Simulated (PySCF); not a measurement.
## Computed structure and properties of Tb(Cp)H2

System: Tb(Cp)H2 (singlet in the valence; each metal's 4f electrons, 8 of them, lie in its core potential, out of spins and levels); start: displaced along the imaginary mode (C1). Method: PySCF 2.14.0, RKS PBE0, Tb lcecp-1-SVP with ECP54, C def2-SVP, H def2-SVP; non-relativistic Hamiltonian with scalar-relativistic core potentials where named; density fitting; no spin-orbit coupling.

Input of the relaxation:

```python
mol = gto.M(atom='''
Tb    -0.00099     0.00474    -0.67953
C      1.16908     0.30712     1.71738
C      0.06507     1.19826     1.71003
C     -1.12574     0.42575     1.72101
C     -0.75812    -0.93848     1.70698
C      0.66135    -1.01172     1.70297
H      2.22323     0.58568     1.72969
H      0.12195     2.28782     1.75867
H     -2.14559     0.81187     1.73850
H     -1.44687    -1.78448     1.72468
H      1.25878    -1.92472     1.71974
H      1.77069    -0.25141    -1.69985
H     -1.76512    -0.24571    -1.71774''',
    basis={'Tb': 'lcecp-1-SVP', 'C': 'def2-SVP', 'H': 'def2-SVP'},
    ecp={'Tb': 'lcecp-1-SVP'},
    charge=0, spin=0)
mf = dft.RKS(mol, xc='PBE0')
mf.grids.atom_grid = (50, 194)  # f atoms: unpruned, at least (60, 302)
mf = mf.density_fit()  # fitting sets: Tb AutoAux, C def2-universal-JKFIT, H def2-universal-JKFIT
mf.conv_tol = 1e-08; mf.max_cycle = 55
mf.kernel(dm0)  # dm0: converged density of the start geometry
# quasi-Newton relaxation in Cartesian coordinates to a largest gradient under 0.00045 Eh/bohr, steps kept in the point group
```

Run from Python with OMP_NUM_THREADS=4; the lines above give its settings. Where DIIS fails, smearing, a level shift and second-order steps follow.
It took 2.1 min on 4 threads of Intel(R) Xeon(R) Processor @ 2.70GHz, on a shared host, from the converged density of the start.

Course of the relaxation:

```csv
step,energy above end (eV),largest force component within the symmetry (eV/Å)
0,0.0259,0.144
1,0.0243,0.103
2,0.0220,0.043
3,0.0212,0.053
4,0.0043,0.147
5,0.0039,0.131
6,0.0023,0.106
7,0.0015,0.066
8,0.0003,0.027
9,0.0001,0.039
10,0.0000,0.031
11,0.0000,0.020
```

Relaxed geometry (C1):

```xyz
13

Tb   -0.0026    0.2050   -0.6861
C     1.1676    0.3388    1.7070
C     0.0672    1.2297    1.7843
C    -1.1234    0.4617    1.7195
C    -0.7600   -0.8990    1.5919
C     0.6580   -0.9742    1.5828
H     2.2232    0.6111    1.7378
H     0.1263    2.3112    1.9249
H    -2.1433    0.8458    1.7660
H    -1.4509   -1.7392    1.5224
H     1.2548   -1.8834    1.5047
H     1.7117   -0.5047   -1.5077
H    -1.7009   -0.5381   -1.5149
```

| contact | Å |
| --- | --- |
| Tb1–C6 (Cp) | 2.641 |
| Tb1–H12 (H) | 2.029 |
| Tb1–H13 (H) | 2.031 |

On the finer grid (75, 302):

```
HOMO                                                          : -6.37 eV
LUMO                                                          : -1.76 eV
Dipole about the centre of mass                               : 3.86 D
Set of Mulliken populations of Tb1 outside the core potential : s 2.58, p 6.43, d 1.24, f 0.03
D3(BJ) dispersion energy (not in the energies)                : -0.292 eV
```

```tsv
atom	Mulliken (e)	Löwdin (e)	spin (e)
Tb1	0.72	0.44	0.00
C2	-0.07	-0.05	0.00
C3	-0.17	-0.09	0.00
C4	-0.08	-0.06	0.00
C5	-0.10	-0.06	0.00
C6	-0.11	-0.06	0.00
H7	0.06	0.06	0.00
H8	0.05	0.05	0.00
H9	0.06	0.06	0.00
H10	0.07	0.06	0.00
H11	0.07	0.06	0.00
H12	-0.24	-0.21	0.00
H13	-0.24	-0.21	0.00
```

The 4f levels lie in the core potential and are missing. Their spin isn't counted.

No frequency check is given here.

Taking off one Cp (charge -1, singlet; the rest: singlet) in vacuum, both parts rigid, costs 9.13 eV; the small basis without counterpoise inflates it. Most of it is the attraction of opposite charges; other ways to part are cheaper, and one spin state was tried for the rest.

Rigid scan of Cp along the line from its metal, all other atoms held (where the atom bridges, its other bond changes as well):

```
distance to the ring centre (Å)  energy (eV)
                           2.08        0.779
                           2.18        0.308
                           2.28        0.069
                           2.38        0.000
                           2.48        0.053
                           2.58        0.193
                           2.78        0.628
                           3.08        1.435
                           3.48        2.489
                           3.98        3.563
```

Taking off one H (charge -1, singlet; the rest: singlet) in vacuum, both parts rigid, costs 8.99 eV; the small basis without counterpoise inflates it. Most of it is the attraction of opposite charges; other ways to part are cheaper, and one spin state was tried for the rest.

Rigid scan of H along the line from its metal, all other atoms held (where the atom bridges, its other bond changes as well):

distance to H12 (Å), energy (eV) and a bar:
```
     1.73      0.470 ######
     1.83      0.186 ##
     1.93      0.041 #
     2.03      0.000 
     2.13      0.034 
     2.23      0.122 ##
     2.43      0.399 #####
     2.73      0.926 ###########
     3.13      1.643 ####################
     3.63      2.424 ##############################
```

One start shape was tried, so this needn't be the lowest isomer.

An lcecp potential fixes the number of 4f electrons, so in runs with it no electron can move into or out of that shell.
